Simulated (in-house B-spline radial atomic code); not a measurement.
Whole-atom quantities along the 64-electron series, configuration [Kr] 4d10 4f14 5s2 5p2. Computed with an all-electron radial atomic-structure program (B-spline basis): non-relativistic Hartree-Fock, average of the configuration, point nuclei.

This level leaves out relativity, spin-orbit splitting included, which matters for heavy ions.

| ion | Z | E/Z² (Eh) | Σ<r²> (bohr²) | n(0)/Z³ (bohr⁻³) | Lamb diamagnetic shielding (ppm) | repulsion over attraction |
| --- | --- | --- | --- | --- | --- | --- |
| W10+ | 74 | -2.7864 | 17.078 | 0.71586 | 8625.64 | 0.15135 |
| Re11+ | 75 | -2.7998 | 15.991 | 0.71625 | 8772.2 | 0.15021 |
| Os12+ | 76 | -2.8128 | 15.024 | 0.71664 | 8918.6 | 0.14905 |
| Ir13+ | 77 | -2.8257 | 14.156 | 0.71702 | 9064.86 | 0.14789 |
| Pt14+ | 78 | -2.8383 | 13.372 | 0.71739 | 9210.99 | 0.14673 |
| Au15+ | 79 | -2.8507 | 12.661 | 0.71776 | 9357.02 | 0.14556 |
| Hg16+ | 80 | -2.8629 | 12.012 | 0.71812 | 9502.96 | 0.14439 |
| Tl17+ | 81 | -2.8749 | 11.418 | 0.71848 | 9648.82 | 0.14322 |
| Pb18+ | 82 | -2.8866 | 10.871 | 0.71882 | 9794.6 | 0.14205 |
| Bi19+ | 83 | -2.8982 | 10.367 | 0.71917 | 9940.32 | 0.1409 |
| Po20+ | 84 | -2.9096 | 9.8999 | 0.7195 | 10086 | 0.13975 |
| At21+ | 85 | -2.9207 | 9.4668 | 0.71983 | 10231.6 | 0.1386 |
| Rn22+ | 86 | -2.9317 | 9.0639 | 0.72016 | 10377.1 | 0.13747 |
| Fr23+ | 87 | -2.9424 | 8.6882 | 0.72048 | 10522.7 | 0.13634 |
| Ra24+ | 88 | -2.953 | 8.3371 | 0.72079 | 10668.1 | 0.13523 |
| Ac25+ | 89 | -2.9634 | 8.0083 | 0.7211 | 10813.6 | 0.13413 |
| Th26+ | 90 | -2.9737 | 7.6999 | 0.72141 | 10959 | 0.13303 |
| Pa27+ | 91 | -2.9837 | 7.4101 | 0.7217 | 11104.4 | 0.13195 |
| U28+ | 92 | -2.9936 | 7.1373 | 0.722 | 11249.7 | 0.13088 |
| Np29+ | 93 | -3.0033 | 6.8801 | 0.72229 | 11395 | 0.12982 |
| Pu30+ | 94 | -3.0129 | 6.6374 | 0.72257 | 11540.3 | 0.12878 |
| Am31+ | 95 | -3.0223 | 6.4079 | 0.72285 | 11685.6 | 0.12774 |
| Cm32+ | 96 | -3.0315 | 6.1907 | 0.72312 | 11830.8 | 0.12672 |
| Bk33+ | 97 | -3.0406 | 5.985 | 0.72339 | 11976.1 | 0.12571 |

Problem. With what power of Z does the column «Σ<r²> (bohr²)» change over this range?

Solution. A fit of the logarithm of its size against log Z from Z = 74 to 97 has slope -3.82. Unscreened non-relativistic hydrogenic orbitals would give -2.

Time and hardware: 24 timed runs behind this took 0.06 to 0.13 s of wall time each (median 0.11 s), on one thread (processor not recorded).
